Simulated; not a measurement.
```yaml
crystal:
  periodic: [false, false, false]
  atoms:
    - {symbol: Cr, position_ang: [-0.371205, -0.369663, 0.372063]}
    - {symbol: O, position_ang: [-0.426610, -0.331595, 2.334718]}
    - {symbol: C, position_ang: [0.596266, -0.340339, 3.096356]}
    - {symbol: C, position_ang: [1.948627, -0.351049, 2.717520]}
    - {symbol: C, position_ang: [2.377985, -0.354460, 1.367873]}
    - {symbol: C, position_ang: [3.852846, -0.348544, 1.040248]}
    - {symbol: O, position_ang: [1.592726, -0.361607, 0.357828]}
    - {symbol: H, position_ang: [0.372796, -0.333850, 4.189765]}
    - {symbol: H, position_ang: [2.704128, -0.351381, 3.514834]}
    - {symbol: H, position_ang: [4.095248, -1.240296, 0.426418]}
    - {symbol: H, position_ang: [4.490181, -0.339675, 1.943169]}
    - {symbol: H, position_ang: [4.084758, 0.538704, 0.415978]}
    - {symbol: O, position_ang: [-2.333707, -0.429371, 0.338167]}
    - {symbol: C, position_ang: [-3.097769, 0.591743, 0.344462]}
    - {symbol: C, position_ang: [-2.722090, 1.945010, 0.349053]}
    - {symbol: C, position_ang: [-1.373409, 2.377407, 0.353490]}
    - {symbol: C, position_ang: [-1.049187, 3.853049, 0.348904]}
    - {symbol: O, position_ang: [-0.361642, 1.594378, 0.362461]}
    - {symbol: H, position_ang: [-4.190633, 0.365616, 0.347989]}
    - {symbol: H, position_ang: [-3.521130, 2.698684, 0.349113]}
    - {symbol: H, position_ang: [-0.462406, 4.102189, 1.257017]}
    - {symbol: H, position_ang: [-1.953044, 4.488028, 0.311527]}
    - {symbol: H, position_ang: [-0.399818, 4.081462, -0.520891]}
    - {symbol: O, position_ang: [-0.332463, -2.331915, 0.434427]}
    - {symbol: C, position_ang: [-0.338946, -3.097276, -0.585673]}
    - {symbol: C, position_ang: [-0.347980, -2.723303, -1.939376]}
    - {symbol: C, position_ang: [-0.357263, -1.375207, -2.373589]}
    - {symbol: C, position_ang: [-0.355604, -1.053072, -3.849687]}
    - {symbol: O, position_ang: [-0.367708, -0.362298, -1.592068]}
    - {symbol: H, position_ang: [-0.338115, -4.189828, -0.358091]}
    - {symbol: H, position_ang: [-0.347466, -3.523307, -2.692019]}
    - {symbol: H, position_ang: [-1.256573, -0.454037, -4.095188]}
    - {symbol: H, position_ang: [-0.332831, -1.958135, -4.483639]}
    - {symbol: H, position_ang: [0.522061, -0.416062, -4.083180]}
basis:
  gaussian: {orbitals: def2-mTZVP, final_grid: {core_spheres: 1, valence_spheres: 1, degree: 3}}
magnetization: {spin_polarized: true, initial_magnetization: 3}
hamiltonian: {xc: {name: PBE}}
scf: {omitted_lower_state_checks: [starts]}
output: {forces: true}
```

```sh
$ dft run in.yaml --threads 2 --pin off --events-out ev --progress --plain --max-ram 22528MiB --backend cuda --devices 0, --max-vram 18GiB
```

Shortened log:

```
Functional definition: PBE
4122 factors; their error is unknown
mean field evaluation 1: about -53328.6309 eV, gradient 1.0e2 eV
mean field evaluation 2: about -52924.2981 eV, gradient 3.7e2 eV
mean field evaluation 4: about -53070.3257 eV, gradient 3.2e2 eV
mean field evaluation 8: about -53370.8749 eV, gradient 8.4e-2 eV
mean field evaluation 16: about -53478.9091 eV, gradient 2.7e1 eV
mean field evaluation 32: about -53570.1404 eV, gradient 4.8e-1 eV
a density is far from that of the atoms, so the factors are made again for it
5077 factors; integrals over basis functions are off by at most 6.7e-4 eV
mean field evaluation 64: about -53370.7250 eV, gradient 4.7e-1 eV
mean field -53571.72234535 eV, -1968.7244839741 hartree, gradient 2.3e-5 eV, S^2 9.889206; 0 other end points of the search recorded, 0 dependent functions left out
reference -53571.72282020 eV, -1968.7245014243 hartree; 81, 78 occupied and 369, 372 virtual orbitals, 5077 factors
Total energy: -53571.72282020 eV, -1968.7245014243 hartree
Atom 0 at    -0.371205    -0.369663     0.372063 Å, force    -9.193216     3.649648    -0.570552 eV/Å
Atom 1 at    -0.426610    -0.331595     2.334718 Å, force    20.385057    16.655417    93.983537 eV/Å
Atom 2 at     0.596266    -0.340339     3.096356 Å, force     3.897496    10.614384   -28.818636 eV/Å
Atom 3 at     1.948627    -0.351049     2.717520 Å, force    -8.632079   -59.637685   -41.801465 eV/Å
Atom 4 at     2.377985    -0.354460     1.367873 Å, force   -18.284488    30.126518   -10.894652 eV/Å
Atom 5 at     3.852846    -0.348544     1.040248 Å, force   -15.213479    -3.246743     6.339253 eV/Å
Atom 6 at     1.592726    -0.361607     0.357828 Å, force    -7.819547   -62.781111    36.979181 eV/Å
Atom 7 at     0.372796    -0.333850     4.189765 Å, force     0.321977    -2.577096    -4.735875 eV/Å
Atom 8 at     2.704128    -0.351381     3.514834 Å, force    -4.149045    39.314435    15.377498 eV/Å
Atom 9 at     4.095248    -1.240296     0.426418 Å, force    -4.978528     4.352032     2.903633 eV/Å
Atom 10 at     4.490181    -0.339675     1.943169 Å, force   -13.616016     0.495936     5.677095 eV/Å
Atom 11 at     4.084758     0.538704     0.415978 Å, force     0.538030    -2.745436     1.917399 eV/Å
Atom 12 at    -2.333707    -0.429371     0.338167 Å, force    -2.124322    82.441026     3.380337 eV/Å
Atom 13 at    -3.097769     0.591743     0.344462 Å, force    42.573538   -33.201263   -16.306235 eV/Å
Atom 14 at    -2.722090     1.945010     0.349053 Å, force    19.898510   -23.260251     5.929492 eV/Å
Atom 15 at    -1.373409     2.377407     0.353490 Å, force    32.805380   -24.990443   -17.668345 eV/Å
Atom 16 at    -1.049187     3.853049     0.348904 Å, force     5.703555    -9.909448    -3.175261 eV/Å
Atom 17 at    -0.361642     1.594378     0.362461 Å, force   -90.013289     4.824428    10.263639 eV/Å
Atom 18 at    -4.190633     0.365616     0.347989 Å, force    -4.094296     2.339113    23.178315 eV/Å
Atom 19 at    -3.521130     2.698684     0.349113 Å, force     2.137379     0.241000    -1.829666 eV/Å
Atom 20 at    -0.462406     4.102189     1.257017 Å, force    -2.140487    -1.301181    -1.582284 eV/Å
Atom 21 at    -1.953044     4.488028     0.311527 Å, force     2.832485    -2.154295     0.345689 eV/Å
Atom 22 at    -0.399818     4.081462    -0.520891 Å, force    -1.697303    -4.117272     3.548943 eV/Å
Atom 23 at    -0.332463    -2.331915     0.434427 Å, force    74.574325    -4.971548   -31.685839 eV/Å
Atom 24 at    -0.338946    -3.097276    -0.585673 Å, force   -29.738936    39.256398   -19.452077 eV/Å
Atom 25 at    -0.347980    -2.723303    -1.939376 Å, force     8.033619    20.284681    21.361031 eV/Å
Atom 26 at    -0.357263    -1.375207    -2.373589 Å, force    -4.296401     6.980386    14.717566 eV/Å
Atom 27 at    -0.355604    -1.053072    -3.849687 Å, force    31.479725    -0.040490    37.593087 eV/Å
Atom 28 at    -0.367708    -0.362298    -1.592068 Å, force    -9.370122   -37.260211   -97.765397 eV/Å
Atom 29 at    -0.338115    -4.189828    -0.358091 Å, force     3.895684     4.101511     6.202004 eV/Å
Atom 30 at    -0.347466    -3.523307    -2.692019 Å, force    -0.021394     7.608671    -2.504439 eV/Å
Atom 31 at    -1.256573    -0.454037    -4.095188 Å, force     4.110370     0.533535     3.038472 eV/Å
Atom 32 at    -0.332831    -1.958135    -4.483639 Å, force   -23.551154     5.038759   -16.172756 eV/Å
Atom 33 at     0.522061    -0.416062    -4.083180 Å, force    -4.253025    -6.663405     2.227307 eV/Å
Dipole moment:     0.036256     0.508723    -0.067390 e Å
Checks for a lower state left out: starts
```

(1) Something in this input is off. What?

## Answers

(1) The integration grid is far too coarse. Self-consistency was reached. The result belongs to that input, not to the species as meant. The charge 0 quartet is spin-contaminated (final ⟨S²⟩ up to 9.89, 3.75 for a pure state).

The run behind this (34 atoms in its input) took 51 s (wall time) on one NVIDIA H100 GPU, with 2 threads of AMD EPYC 7R13. The host and GPU were shared, so the time is rough. The program was a development build.
